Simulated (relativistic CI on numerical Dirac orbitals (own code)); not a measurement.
Electric-dipole transitions in Fr31+

These numbers are calculated, not measured: Dirac-Coulomb-Breit CI, orbitals from a KLI potential per configuration, model QED, unscaled Slater integrals (own radial code, finite nucleus).

Configurations in the expansion (outside the closed core [Ar] 3d10): 4s2 4p6 4d10 4f10, 4s2 4p6 4d10 4f9 5s, 4s2 4p6 4d9 4f11, 4s2 4p6 4d10 4f8 5s2, 4s2 4p6 4d8 4f12, 4s2 4p5 4d10 4f11, 4s 4p6 4d10 4f11, 4s2 4p4 4d10 4f12, 4s2 4p6 4d10 4f9 6s, 4p6 4d10 4f12, 4s 4p6 4d9 4f12, 4s 4p5 4d10 4f12. Levels of other configurations are missing.

```tsv
λ vac (Å)	Lower	Upper	A (s⁻¹)	log gf	S velocity/length
67.528	4s2 4p6 4d10 4f10 5I_8 [1]	4s2 4p6 4d10 4f9 5s 3K°_8 [196]	3.89e+04	-6.35	3.01
68.285	4s2 4p6 4d10 4f10 5I_8 [1]	4s2 4p6 4d10 4f9 5s 3M°_8 [178]	3.67e+04	-6.36	3.06
69.673	4s2 4p6 4d10 4f10 3G_5 [2]	4s2 4p6 4d10 4f9 5s 5G°_5 [189]	4.31e+04	-6.46	3.23
69.728	4s2 4p6 4d10 4f10 5I_8 [1]	4s2 4p6 4d10 4f9 5s 3K°_8 [151]	3.41e+04	-6.37	3.34
70.021	4s2 4p6 4d10 4f10 3G_5 [2]	4s2 4p6 4d10 4f9 5s 5G°_6 [183]	4.68e+04	-6.35	3.45
70.320	4s2 4p6 4d10 4f10 5I_7 [4]	4s2 4p6 4d10 4f9 5s 5I°_7 [194]	8.65e+04	-6.02	3.41
72.126	4s2 4p6 4d10 4f10 5I_5 [9]	4s2 4p6 4d10 4f9 5s 3G°_5 [193]	6.93e+04	-6.23	3.38
72.128	4s2 4p6 4d10 4f10 3H_6 [5]	4s2 4p6 4d10 4f9 5s 3G°_5 [160]	6.92e+04	-6.23	3.26
72.220	4s2 4p6 4d10 4f10 3G_5 [2]	4s2 4p6 4d10 4f9 5s 5H°_6 [146]	3.78e+04	-6.42	3.72
72.895	4s2 4p6 4d10 4f10 3F_4 [7]	4s2 4p6 4d10 4f9 5s 3F°_4 [164]	7.08e+04	-6.29	3.50
73.466	4s2 4p6 4d10 4f10 3F_4 [7]	4s2 4p6 4d10 4f9 5s 5H°_5 [157]	8.22e+04	-6.14	3.66
73.529	4s2 4p6 4d10 4f10 5I_7 [4]	4s2 4p6 4d10 4f9 5s 5H°_7 [140]	3.93e+04	-6.32	3.59
73.868	4s2 4p6 4d10 4f10 5F_3 [13]	4s2 4p6 4d10 4f9 5s 3F°_4 [171]	1.05e+05	-6.11	4.05
74.890	4s2 4p6 4d10 4f10 3D_2 [3]	4s2 4p6 4d10 4f9 5s 5G°_2 [124]	8.90e+04	-6.43	3.52
76.077	4s2 4p6 4d10 4f10 3F_4 [7]	4s2 4p6 4d10 4f9 5s 5P°_3 [129]	9.46e+04	-6.24	3.32
76.372	4s2 4p6 4d10 4f10 3G_5 [2]	4s2 4p6 4d10 4f9 5s 3G°_5 [113]	1.08e+05	-5.98	3.65
77.345	4s2 4p6 4d10 4f10 3G_5 [2]	4s2 4p6 4d10 4f9 5s 5G°_6 [111]	6.85e+04	-6.10	4.27
78.222	4s2 4p6 4d10 4f10 3F_4 [6]	4s2 4p6 4d10 4f9 5s 3G°_5 [113]	1.13e+05	-5.94	4.52
78.647	4s2 4p6 4d10 4f10 3F_4 [7]	4s2 4p6 4d10 4f9 5s 3G°_5 [113]	5.34e+04	-6.26	4.15
78.981	4s2 4p6 4d10 4f10 3F_4 [7]	4s2 4p6 4d10 4f9 5s 3F°_4 [112]	9.99e+04	-6.08	4.10
```

Terms are leading LS components. Brackets give the number of a level in order of energy, since labels repeat. The list gives strong lines, with weight on those to low levels, among the lowest 200 of 2897 levels, so that lines to higher ones, which can be the strongest, are missing. Levels whose partners in the same complex of configurations lie outside the list can be far off, and so can their lines. Rates are taken at the computed energies, electric ones in the length gauge. A velocity-to-length ratio far from 1 marks an uncertain rate.

At this charge energies of transitions that change n are usually good to better than 1 %, and those within a shell (Δn = 0) to a few per cent. Terms inside the open d or f shell come out 10 to 20 % too wide with unscaled integrals.

LS names give the leading component of a level, which can be under half, so a name can repeat, a term be missing and a line seem to break the LS rules.

Run time: the calculation behind this needed 1.2 s on one thread (processor not recorded).
